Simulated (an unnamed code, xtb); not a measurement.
# Relative energy of two isomers of C6H6BrP

We compare X, `CC1=PC=CC(Br)=C1`, a singlet, with Y, `CC1=C(Br)C=CP=C1`, a singlet. Both are isolated molecules in the gas phase, relaxed with PBE-D3(BJ)/def2-SVP.

Estimate which is lower in electronic energy at CCSD(T)/def2-SVP + ΔMP2/def2-TZVPP, and by roughly how much.

Not settled: CCSD(T)/def2-SVP + ΔMP2/def2-TZVPP gives E(Y) − E(X) = −1.25 kcal/mol, but this leans on the basis-set step: CCSD(T) alone gives −0.81 kcal/mol.

Level by level:

| level | geometry | E(Y) − E(X) (kcal/mol) | departure from the last row (kcal/mol) | job, with rough time for the two |
| --- | --- | --- | --- | --- |
| GFN2-xTB | GFN2-xTB | −1.13 | +0.12 | optimisation |
| HF/STO-3G | GFN2-xTB | −0.39 | +0.86 | single point, 0.5 s |
| r2SCAN-D4/def2-SVP | GFN2-xTB | −0.80 | +0.46 | single point, 2.6 s |
| PBE-D3(BJ)/def2-SVP | PBE-D3(BJ)/def2-SVP | −0.84 | +0.41 | optimisation, 9.6 s |
| HF/def2-SVP | PBE-D3(BJ)/def2-SVP | −0.01 | +1.25 | part of the CCSD(T) run |
| MP2/def2-SVP | PBE-D3(BJ)/def2-SVP | −0.90 | +0.35 | part of the CCSD(T) run |
| CCSD(T)/def2-SVP | PBE-D3(BJ)/def2-SVP | −0.81 | +0.45 | single point |
| CCSD(T)/def2-SVP + ΔMP2/def2-TZVPP | PBE-D3(BJ)/def2-SVP | −1.25 |  | single point, 57 s |

As drawn, both hold the same kinds of bond in the same numbers.

HF/STO-3G, HF/def2-SVP find them nearly level. The largest departure from CCSD(T)/def2-SVP + ΔMP2/def2-TZVPP is that of HF/def2-SVP, 1.25 kcal/mol. The last row adds to CCSD(T) the change of the MP2 difference between the two basis sets, here −0.45 kcal/mol.

With thermal terms from frequencies at re-optimised GFN2-xTB minima (ideal gas, soft modes damped towards free rotors, one conformer each, 298.15 K, 1 atm): the zero-point term adds +0.20 kcal/mol; ΔH is −1.22 and ΔG −0.61 kcal/mol.

The correlated steps freeze 20 core orbitals; the filled d shell of Br is correlated, in a basis made for valence electrons. Codes used: unnamed code, xtb 6.7.1; the last row on 4 threads of Intel(R) Xeon(R) 6975P-C (Granite Rapids) on a shared host.
